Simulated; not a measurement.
Nb(NMe)Cl3 (CH3Cl3NNb). Charge 0, multiplicity 1. Geometry PBE-D4/def2-SVP; atoms count from 1.

```
atom    x (Å)    y (Å)    z (Å)
 Nb1  -1.2045  -0.9316  -0.0367
  N2   0.1752   0.1356   0.0058
  C3   1.2983   1.0045   0.0403
  H4   2.0769   0.6722  -0.6814
  H5   1.0019   2.0435  -0.2243
  H6   1.7526   1.0222   1.0556
 Cl7  -1.2207  -2.0192   2.0021
 Cl8  -0.8366  -2.3599  -1.8149
 Cl9  -3.0431   0.4327  -0.3466
```

In the def2 sets Nb takes a core potential; there is no spin–orbit coupling. The restricted singlet is unstable towards broken spin symmetry in Hartree–Fock (as tested in another run); at PBE0-D4/def2-TZVP this wasn't settled.

Question: Estimate the Mulliken populations from the PBE0/def2-TZVP orbitals of the program.

Answer: 
| atom | charge (e) | d electrons |
| --- | --- | --- |
| Nb1 | 1.43 | 2.99 |
| N2 | -0.49 | – |
| C3 | -0.29 | – |
| H4 | 0.15 | – |
| H5 | 0.15 | – |
| H6 | 0.15 | – |
| Cl7 | -0.37 | – |
| Cl8 | -0.37 | – |
| Cl9 | -0.37 | – |
Mulliken values depend strongly on the basis.

Question: And the Mayer bond orders between heavy atoms (over 0.3)?

Answer: Nb1–N2 2.07 (1.74 Å); Nb1–Cl7 1.00 (2.31 Å); Nb1–Cl8 1.00 (2.31 Å); Nb1–Cl9 1.00 (2.31 Å); N2–C3 0.98 (1.42 Å).
